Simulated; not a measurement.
All-electron atom: Dy XXIX in [Kr] 4d2.

Calculated with a radial shooting solver on a logarithmic mesh with Libxc functionals: Dirac Kohn-Sham, OLYP, spin-unpolarised, spherical densities, finite nucleus; open shells fill j = l - 1/2 first; Fermi nuclear charge, rms radius 5.2218 fm.

Energy parts (hartree):
| part | energy |
|---|---|
| total | -11786.3631 |
| kinetic | 12966.8422 |
| electron-nucleus | -27629.8716 |
| Hartree | 3107.2076 |
| exchange-correlation | -230.5412 |

Orbitals (lengths in bohr, moments of r in powers of bohr; <r^-3> diverges for s and p1/2; r(max) is where P^2 peaks):
| orbital | occ. | eigenvalue (hartree) | <1/r> | r(max) | <r^-3> | <r^2> | small-component weight |
|---|---|---|---|---|---|---|---|
| 1s1/2 | 2 | -2005.426 | 74.54 | 0.01338 | - | 0.0006097 | 6.07e-02 |
| 2s1/2 | 2 | -364.2274 | 17.87 | 0.07621 | - | 0.009452 | 1.35e-02 |
| 2p1/2 | 2 | -348.2624 | 17.84 | 0.05740 | - | 0.006840 | 1.35e-02 |
| 2p3/2 | 4 | -318.8506 | 15.62 | 0.06342 | 11010 | 0.008061 | 1.25e-02 |
| 3s1/2 | 2 | -108.2305 | 6.585 | 0.2148 | - | 0.06170 | 4.39e-03 |
| 3p1/2 | 2 | -101.3296 | 6.502 | 0.2022 | - | 0.05712 | 4.33e-03 |
| 3p3/2 | 4 | -95.09536 | 5.940 | 0.2146 | 2420 | 0.06372 | 4.04e-03 |
| 3d3/2 | 4 | -83.36602 | 5.821 | 0.1695 | 410.7 | 0.05012 | 3.92e-03 |
| 3d5/2 | 6 | -81.99355 | 5.683 | 0.1730 | 362.4 | 0.05193 | 3.84e-03 |
| 4s1/2 | 2 | -45.89546 | 3.027 | 0.4721 | - | 0.2650 | 1.71e-03 |
| 4p1/2 | 2 | -43.04262 | 2.953 | 0.4707 | - | 0.2675 | 1.65e-03 |
| 4p3/2 | 4 | -41.25645 | 2.773 | 0.4918 | 705.7 | 0.2899 | 1.57e-03 |
| 4d3/2 | 2 | -36.55800 | 2.645 | 0.4806 | 114.0 | 0.2887 | 1.45e-03 |
| 4d5/2 | 0 | -36.18114 | 2.603 | 0.4867 | 100.2 | 0.2953 | 1.43e-03 |
| 5s1/2 | 0 | -25.19576 | 1.659 | 0.8812 | - | 0.8420 | 8.17e-04 |
| 5p1/2 | 0 | -23.91980 | 1.615 | 0.8975 | - | 0.8746 | 7.89e-04 |
| 5p3/2 | 0 | -23.23492 | 1.539 | 0.9290 | 272.5 | 0.9299 | 7.57e-04 |

The highest occupied level is 4d3/2 at -994.79 eV. For comparison, the ionisation energy in NIST's Atomic Spectra Database is 1014 eV (theoretical). In exact Kohn-Sham theory the highest level is minus the ionisation energy, but local and semilocal functionals leave it too shallow, through self-interaction and a potential that decays too fast; potentials with the right tail come closer. The electron density at the nucleus is 7.41e+05 e/bohr^3.

Beside tabulated values, note that spin-unpolarised runs miss the spin-polarisation part of the exchange energy of open shells.

Time and hardware: the run behind this took 0.14 s (wall time) on one thread (processor not recorded).
